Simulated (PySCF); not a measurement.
Order these species by their calculated properties.

Each SMILES stands for a single optimised conformer of the isolated species, non-relativistic unless stated. Electronic properties by PySCF.

The conformers computed, where there is a choice (atom-mapped SMILES and torsion angles):
- `[CH2:1]=[CH:2][c:3]1[n:4][c:5]([F:6])[cH:7][s:8]1`: C1–C2–C3–N4 0°
- `[CH3:1][CH:2]([CH3:3])[CH2:4][n:5]1[cH:6][cH:7][n:8][n:9]1`: C1–C2–C4–N5 170°, C2–C4–N5–C6 -83°
- `[CH3:1][S:2](=[O:3])(=[O:4])[CH2:5][O:6][C:7](=[S:8])[O:9][SiH3:10]`: C1–S2–C5–O6 -65°, S2–C5–O6–C7 -74°, C5–O6–C7–S8 161°, O6–C7–O9–Si10 167°
- `[CH2:1]=[CH:2][c:3]1[cH:4][cH:5][c:6]([C:7](=[O:8])[F:9])[s:10]1`: C1–C2–C3–C4 180°, C5–C6–C7–O8 0°
- `[CH3:1][C:2](=[O:3])[CH2:4][P:5]([CH3:6])[CH2:7][PH2:8]`: C1–C2–C4–P5 -143°, C2–C4–P5–C6 173°, C4–P5–C7–P8 55°, H–P8–C7–P5 73°, H–P8–C7–P5 165°
- `[CH3:1]/[CH:2]=[CH:3]\[P@H:4](=[O:5])[P:6]([CH3:7])[CH3:8]`: C2–C3–P4–O5 -175°, C3–P4–P6–C7 79°
- `[F:1][C:2]([F:3])=[C:4]([F:5])[P-:6][N:7]([SiH3:8])[SiH3:9]`: C2–C4–P6–N7 0°, C4–P6–N7–Si8 87°
- `[CH3:1][CH2:2][CH2:3][n:4]1[cH:5][c:6]([CH3:7])[n:8][n:9]1`: C1–C2–C3–N4 64°, C2–C3–N4–C5 -96°

The conformers of `O=[S@@]1CC[C@@H](CC(F)(F)F)C1` aren't listed.

(1) Rank by HOMO–LUMO gap, lowest first (PBE0/pcSseg-1 at GFN2-xTB geometries).
A. `C=CC1=NC(F)=CS1`
B. `CS(=O)(=O)COC(=S)O[SiH3]`
C. `CC(C)Cn1ccnn1`
D. `C=CC1=CC=C(C(=O)F)S1`

(2) Rank by HOMO energy, highest first (PBE0/pcSseg-1 at GFN2-xTB geometries).
A. `C(C)(=O)CP(C)CP`
B. `C1[C@@H](CC[S@]1=O)CC(F)(F)F`
C. `CC(C)Cn1ccnn1`
D. `C/C=C\[P@H](=O)P(C)C`
E. `C=Cc1ccc(C(=O)F)s1`

(3) Give the two extremes of that set in hartree.

(4) Rank by smallest rotational constant, lowest first (GFN2-xTB).
A. `CS(=O)(COC(O[SiH3])=S)=O`
B. `O=[P@H](P(C)C)/C=C\C`
C. `C=Cc1ccc(C(=O)F)s1`
D. `CC(=O)CP(C)CP`
E. `Fc1nc(C=C)sc1`
F. `FC(F)=C(F)[P-]N([SiH3])[SiH3]`

(5) Rank by dipole moment, highest first (PBE0/pcSseg-1 at GFN2-xTB geometries).
A. `C=Cc1ccc(C(=O)F)s1`
B. `O([SiH3])C(OCS(C)(=O)=O)=S`
C. `c1(cn(nn1)CCC)C`
D. `CC(C)CN1C=CN=N1`
E. `CP(C)[P@@H](=O)/C=C\C`

## Answers

(1) D (4.50 eV), A (4.94 eV), B (5.73 eV), C (7.54 eV).

(2) A (-6.52 eV), B (-6.65 eV), D (-6.78 eV), E (-7.08 eV), C (-7.52 eV).

(3) `CC(C)Cn1ccnn1`: -0.276 Eh; `CC(=O)CP(C)CP`: -0.240 Eh.

(4) A (0.515 GHz), C (0.579 GHz), F (0.638 GHz), D (0.769 GHz), B (0.874 GHz), E (0.969 GHz).

(5) A (4.85 D), D (4.68 D), C (4.46 D), E (3.36 D), B (2.21 D).

Time and hardware: 9 timed runs behind this (PBE0/pcSseg-1 NMR shielding; inputs of 12 to 20 atoms) needed 20 s to 2 min of wall time each (median 41 s), on one thread of various Arm Neoverse and Intel Xeon processors (where recorded). Some hosts were shared with other jobs.
